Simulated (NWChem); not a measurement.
# InNH$_{6}$O; SMILES of its parts N.[OH][InH2]

```xyz
9

In    -0.1428     0.4491     0.0046
H     -0.6511     0.9716     1.5714
H     -0.5786     1.0587    -1.5593
O      1.6562    -0.5592     0.0545
H      2.3142    -0.2674    -0.5834
N     -0.7492    -1.8271    -0.0083
H     -1.1956    -2.2350    -0.8274
H     -1.1612    -2.2391     0.8268
H      0.2622    -2.0329    -0.0302
```
Atoms are numbered in this order, from 1.

Computed with NWChem. The geometry was optimised at PBE0/def2-SVP. def2 effective core potentials on In; no spin-orbit coupling. Level PBE/def2-SVP: energy and gradient on several grids; changes count from the extra-fine grid, which is no exact limit either.

| grid | size of the energy change (μHa) | largest change of a gradient component (μHa/bohr) | time, medium = 1 (rough) |
|---|---|---|---|
| xcoarse | 2000 | 20000 | about 1 |
| coarse | 50 | 2000 | about 1 |
| medium | 40 | 70 | about 1 |
| fine | < 10 | < 30 | about 1 |
| xfine | < 10 | < 30 | 3 |
